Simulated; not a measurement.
Li₄F₄. Total charge 0; singlet. Geometry relaxed at PBE-D4/def2-SVP.

```xyz
8

Li    0.271   -1.685   -1.301
Li    1.735   -0.588    1.123
Li   -1.737    0.586   -1.120
Li   -0.268    1.687    1.298
F     1.489   -1.686   -0.134
F     1.086    0.815    1.799
F    -1.486    1.689    0.131
F    -1.089   -0.818   -1.796
```

The structure comes from a short search, and lower isomers may exist.

Q: Estimate the harmonic wavenumbers at RKS PBE-D4/def2-SVP (unscaled). Is this a minimum?

A: 61, 67, 112, 122, 194, 194, 234, 235, 270, 282, 509, 510, 557, 585, 841, 846, 885, 886 cm⁻¹. Yes, no mode is imaginary beyond noise. Zero-point energy 44.2 kJ/mol. It took 25 s on 4 threads of Arm Neoverse V2 on a shared host.
